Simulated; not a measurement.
Basis-set extrapolation for CH7AlClNSi, SMILES `[NH2][AlH][CH2][SiH2]Cl` (PBE0-D4/def2-TZVP geometry, frozen core). Multiplicity 1, RHF reference.

```tsv
	def2-TZVPP	def2-QZVPP
HF	-1086.922961	-1086.956874
MP2 correlation	-0.785038	-0.847063
CCSD(T) correlation	-0.877099	not run
```

Energies in hartree. Use E(X) = E(∞) + A·exp(−7.88·√X) for Hartree–Fock and E(X) = E(∞) + B·X^(−2.97) for correlation, with X = 3 and 4, and add CCSD(T) minus MP2 of the smaller set to the MP2 limit.

What is the CCSD(T) energy at the basis-set limit?

HF limit: -1086.956874 + (-0.033913) × 0.13774 = -1086.96155. MP2 limit: -0.847063 + (-0.062025) × 0.74074 = -0.89301. Higher-order term: -0.877099 − (-0.785038) = -0.09206. Total: -1087.94662 hartree, 384.8 kJ/mol below CCSD(T)/def2-TZVPP.

Wall-clock times of runs on this molecule (12 atoms): PBE0-D4/def2-TZVPP single point, 3.1 s; CCSD(T)/def2-TZVPP single point, 2 min. They ran on 4 threads of Intel Xeon Platinum 8488C. The hosts were shared, so the times are rough. The program was a development build.
